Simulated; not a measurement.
Calculated with an electronic-structure code (gas phase, PBE0-D4/def2-TZVP geometries, no zero-point term in ΔE). CBS: MP2 limit from def2 TZ/QZ plus the TZ coupled-cluster correction, frozen cores. DFT in def2-TZVPP. B3LYP here is the variant with VWN-RPA as its local correlation; programs differ in this. For Ge outer-core shells are correlated without core-valence functions, which leaves a few kJ/mol of doubt a bond. Scalar relativity is left out up to krypton. Each species was taken in one conformer, which may not be the lowest.

Reaction (formal exchange of groups at the Si–C bond): `OC(O)(F)[SiH3]` + `[SiH3][SiH2][SiH2][SiH2][GeH3]` → `[SiH3][SiH2][SiH2][SiH2][GeH2][SiH3]` + `OC(O)F`

`OC(O)(F)[SiH3]`:

```xyz
10

O     0.730    1.205   -0.775
C     0.199   -0.048   -0.590
O     1.187   -1.026   -0.524
F    -0.525   -0.406   -1.703
Si   -0.971   -0.017    0.942
H     1.328    1.163   -1.535
H     1.771   -0.805    0.208
H    -1.654   -1.330    1.013
H    -1.949    1.089    0.820
H    -0.116    0.175    2.143
```

`[SiH3][SiH2][SiH2][SiH2][GeH3]`:

Z-matrix (Å, degrees):
```
Si
Si 1 2.338
H 1 1.488 2 109.5
H 1 1.488 2 111.4 3 120.3
H 1 1.488 2 109.9 3 -119.0
Si 2 2.339 1 109.5 3 60.7
H 2 1.490 1 109.2 3 -58.2
H 2 1.490 1 110.2 3 -177.0
Si 6 2.337 2 108.4 1 -50.5
H 6 1.490 2 110.4 1 -170.5
H 6 1.490 2 109.7 1 70.1
Ge 9 2.380 6 109.7 2 -50.5
H 9 1.489 6 111.2 2 -172.0
H 9 1.490 6 109.1 2 68.7
H 12 1.538 9 110.3 6 -57.3
H 12 1.538 9 111.4 6 -177.9
H 12 1.538 9 110.0 6 61.9
```

`[SiH3][SiH2][SiH2][SiH2][GeH2][SiH3]`:

Cartesian coordinates in Å:
```
Si -2.129 -1.448 -0.672
Si -0.593 -1.835 1.049
Si -0.441 0.079 2.382
Si 0.072 1.908 1.020
Ge 1.942 1.404 -0.372
Si 1.355 0.242 -2.365
H -3.498 -1.345 -0.098
H -2.111 -2.540 -1.682
H -1.812 -0.163 -1.352
H 0.751 -2.118 0.474
H -1.015 -3.019 1.850
H -1.734 0.305 3.088
H 0.631 -0.084 3.403
H 0.382 3.103 1.854
H -1.099 2.236 0.160
H 2.643 2.717 -0.774
H 2.962 0.570 0.429
H 0.310 1.003 -3.100
H 0.833 -1.115 -2.056
H 2.551 0.102 -3.238
```

`OC(O)F`:

Cartesian coordinates in Å:
```
O 1.004 0.045 -0.649
C -0.225 0.315 -0.081
O -0.566 -0.567 0.907
F -1.103 0.240 -1.115
H 1.669 0.104 0.044
H -0.290 1.319 0.351
H -0.489 -1.457 0.543
```

| level | ΔE (kJ/mol) |
| --- | --- |
| PBE-D4 | -62.2 |
| B3LYP-D4 | -58.4 |
| ωB97M-V | -54.4 |
| r2SCAN | -56.5 |
| PBE0 | -61.5 |
| CCSD(T)/def2-TZVPP | -61.0 |
| HF/CBS(def2) | -51.3 |
| MP2/CBS(def2) | -61.5 |

**Question.** What does CCSD(T)/CBS give? (An estimate is asked.)

**Answer.** The calculation gave: -60.2 kJ/mol. The listed levels differ from it by -2.0, 1.8, 5.8, 3.7, -1.3, -0.8, 8.9, -1.3 kJ/mol.

Largest T1 diagnostic among the species: 0.013.

The D4 term adds −8.1 kJ/mol with B3LYP and −5.3 kJ/mol with PBE0; it sums over pairs of atoms, weighted by their polarisabilities, and B3LYP, whose exchange is more repulsive, gets the larger term. In def2-TZVPP, CCSD(T) changes the Hartree–Fock value by −8.2 kJ/mol (the triples alone add −0.5 kJ/mol) and MP2 changes it by −9.5 kJ/mol.

CCSD(T)/CBS has its own doubt, a few kJ/mol and more with outer-core shells, so smaller differences from it don't rank the levels.

Wall times of runs on species here (7 to 20 atoms): PBE-D4/def2-TZVPP single point (4 runs), 1.8 to 2.8 s each on 2 to 4 threads, plus one NVIDIA H100 GPU for 2 of the runs; PBE0-D4/def2-TZVPP single point (4 runs), 2.1 to 3.7 s each on 2 to 4 threads, plus one NVIDIA H100 GPU for 2 of the runs; B97M-V/def2-TZVPP single point (3 runs), 3.6 to 7 s each on 2 to 3 threads, plus one NVIDIA H100 GPU for 2 of the runs; wB97M-V/def2-TZVPP single point (4 runs), 4.5 to 14 s each on 2 to 4 threads, plus one NVIDIA H100 GPU for 2 of the runs; CCSD(T)/def2-TZVPP single point (4 runs), 7 s to 1.8 min each on 2 to 4 threads, plus one NVIDIA H100 GPU for 2 of the runs; PBE0-D4/def2-TZVP vibrational analysis, 60 s on 2 threads. They ran on Arm Neoverse V1 or Arm Neoverse V2 (where recorded). Some hosts and some GPUs were shared with other jobs. The program was a development build.
